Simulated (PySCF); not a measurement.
Cartesian coordinates in Å; atom numbers follow the order of the lines, from 1:
```xyz
7

Ag    0.0047   -0.0494    0.8724
C     0.0300   -0.0520    2.9996
O     0.0448   -0.0111    4.1240
Si   -0.0159    0.0150   -1.5518
H     1.3088    0.4014   -2.1493
H    -1.0058    0.9993   -2.1108
H    -0.3667   -1.3034   -2.1842
```

How the numbers were obtained: coordinates at the PBE0-D3(BJ)/def2-SVP level, B3LYP/pcSseg-1 (def2-TZVP on Ag) with gauge-including orbitals, in PySCF 2.14.0 with density-fitted response routines (gas phase, equivalent nuclei averaged, a single conformation, scalar relativity only through the core potential).

Chemical shifts δ = σref − σ; 13C and 1H and 29Si vs TMS; 17O against H2O, all at this level.

```json
{"atoms": "Si4", "nucleus": "29Si", "count": "1", "δ (ppm)": "?"}
{"atoms": "C2", "nucleus": "13C", "count": "1", "δ (ppm)": "163.5"}
{"atoms": "O3", "nucleus": "17O", "count": "1", "δ (ppm)": "?"}
{"atoms": "H5/H6/H7", "nucleus": "1H", "count": "3", "δ (ppm)": "2.97"}
```

Complete the table.

Results:


- O3: 377.8 ppm, oxygen bonded to C
- Si4: -127.1 ppm, silicon bonded to Ag, 3 H

Ag is described by an effective core potential, so it has no shielding of its own here; spin–orbit effects on the atoms bonded to it, which can be large, are absent, and the values of these neighbours are rough. Shifts are as computed, not scaled to solution data. Of 1211 compounds with measured shifts, 218 miss one by over three times the rms of a fit or turn the order of signals round; such compounds aren't used in these exercises. Unscaled 17O shifts of doubly bonded oxygen tend to come out too high, by tens of ppm or more. Experimental scales use liquid or dissolved standards, which lie at an offset from isolated H2O (liquid H2O: subtract about 36 ppm).

The B3LYP/pcSseg-1 Ag:def2-TZVP NMR shielding run behind this (7 atoms in its input) took 6.9 s on one thread (processor not recorded).
